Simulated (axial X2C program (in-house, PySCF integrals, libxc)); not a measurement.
Results of a calculation; reference values are marked as such.
InAt: input and output of an EOM-EE-CCSD run

Program: an in-house all-electron X2C program for linear molecules (integrals from PySCF).

Input and command:
```json
{"zs": [85, 49], "q": 0, "bas": ["dyall-acv3z", "dyall-acv3z"], "r0": 2.89, "eom": "ee", "thr": -1.0, "nmax": 88}
```
```bash
python soeom.py task.json out
```

Keys: zs atomic numbers; q charge; bas basis sets; r0 starting distance in Å; eom kind of EOM run; thr threshold in hartree for freezing inner shells (an s shell follows its p shell); nmax most natural virtual spinors.

Output at R = 2.879 Å (near the PBE0 minimum at charge 0 of the determinant lowest at the starting distance; the state shown can have its own minimum elsewhere), reference InAt:

```
two-component X2C + atomic mean field  HF
basis functions 309  fitting functions 1655  grid points 5804
iter        total energy     max residual
   1     -28754.040835492     1.42e+01
   2     -28754.331287556     9.33e-02
   3     -28754.332456975     5.82e-02
   4     -28754.332624866     4.94e-03
   5     -28754.332656657     3.11e-03
   6     -28754.332659636     4.77e-04
   7     -28754.332660260     3.36e-04
   8     -28754.332660344     1.54e-04
   9     -28754.332660358     1.29e-05
  10     -28754.332660360     2.07e-05
  11     -28754.332660361     7.60e-06
  12     -28754.332660361     2.74e-06
  13     -28754.332660361     1.63e-06
converged
one-electron -40825.76981462  Coulomb 11905.66549094  exact exchange -573.53322287  xc functional 0.00000000  nuclear repulsion 765.55160941  atomic mean-field constant -26.24672322
correlated 10  virtual 358  natural virtual 88  E(MP2) -0.169527610  MP2 remainder -0.021590909
iter   CCSD correlation   residual
   1     -0.162635589   1.22e-01
   2     -0.168714099   4.75e-02
   3     -0.169352376   1.52e-02
   4     -0.169352527   5.21e-03
   5     -0.169369186   1.50e-03
   6     -0.169366658   7.02e-04
   7     -0.169366309   2.87e-04
   8     -0.169367964   1.07e-04
   9     -0.169367565   4.69e-05
  10     -0.169367550   2.47e-05
  11     -0.169367367   1.18e-05
  12     -0.169367349   4.81e-06
(T) -0.006469977  T1 0.0195  D1 0.0292  max T2 0.037
EOM-EE-CCSD roots
2*Omega      energy/Eh   energy/eV  one-particle weight
    0       0.09666935      2.6305      0.955
    0       0.09880071      2.6885      0.954
    0       0.13599793      3.7007      0.915
    0       0.14886271      4.0508      0.904
    0       0.15448400      4.2037      0.951
    2       0.10073503      2.7411      0.954
    2       0.12527857      3.4090      0.924
    2       0.13038076      3.5478      0.912
    2       0.15486679      4.2141      0.950
    4       0.10651015      2.8983      0.954
    4       0.13166435      3.5828      0.907
    4       0.17482843      4.7573      0.929
    6       0.13694298      3.7264      0.915
```
T1 in the output is the amplitude norm over the root of the electron number; divide by √2 for the Lee–Taylor value.

Reference electrons by ω block (each with its −ω partner): 1/2: 39, 3/2: 20, 5/2: 7, 7/2: 1. Root energies count from the CCSD energy of the reference. All roots sought are printed; those with a small one-particle weight need a further excitation, are placed far too high, and may in truth lie low or lowest. Inner shells are frozen, and levels at this size can be off by some tenths of an eV.

Timing: the calculation behind this (2 atoms in its input) took 29 s of wall time on one thread of Intel Xeon 6975P-C (Granite Rapids). The host was shared with other jobs, which can slow a run.
